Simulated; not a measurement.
All-electron atom: the californium ion Cf87+ in [Ne] 3s1 (the NIST ground configuration).

Method: Dirac Kohn-Sham, exchange-only PBE, spin-unpolarised, spherical densities, finite nucleus; Fermi nuclear charge, rms radius 5.84 fm (estimated from 0.836 A^(1/3) + 0.57 fm); computed with a radial shooting solver on a logarithmic mesh with Libxc functionals.

Energy parts (eV):
| part | energy |
|---|---|
| total | -588838.66 |
| kinetic | 801994.91 |
| electron-nucleus | -1420258.73 |
| Hartree | 35212.58 |
| exchange | -5787.42 |

Orbitals (lengths in bohr, moments of r in powers of bohr; <r^-3> diverges for s and p1/2; r(max) is where P^2 peaks):
| orbital | occ. | eigenvalue (eV) | r(max) | <r^-3> | <1/r> | <r> | small-component weight |
|---|---|---|---|---|---|---|---|
| 1s1/2 | 2 | -144521.9 | 0.007210 | - | 137.9 | 0.01239 | 1.48e-01 |
| 2s1/2 | 2 | -34730.39 | 0.04368 | - | 35.87 | 0.05052 | 3.61e-02 |
| 2p1/2 | 2 | -34043.94 | 0.03048 | - | 35.84 | 0.04042 | 3.62e-02 |
| 2p3/2 | 4 | -28617.49 | 0.04004 | 46190 | 24.91 | 0.05111 | 3.00e-02 |
| 3s1/2 | 1 | -14230.78 | 0.1187 | - | 14.09 | 0.1240 | 1.45e-02 |

The highest occupied level is 3s1/2 at -14230.8 eV. Summed over all electrons, <r^2> = 0.04121 bohr^2, which gives a Langevin (diamagnetic) susceptibility term of -0.0326 x 10^-6 cm^3/mol. The density falls to 0.001 e/bohr^3 at r = 0.37 bohr.

The run behind this took 0.04 s of wall time on one thread (processor not recorded).
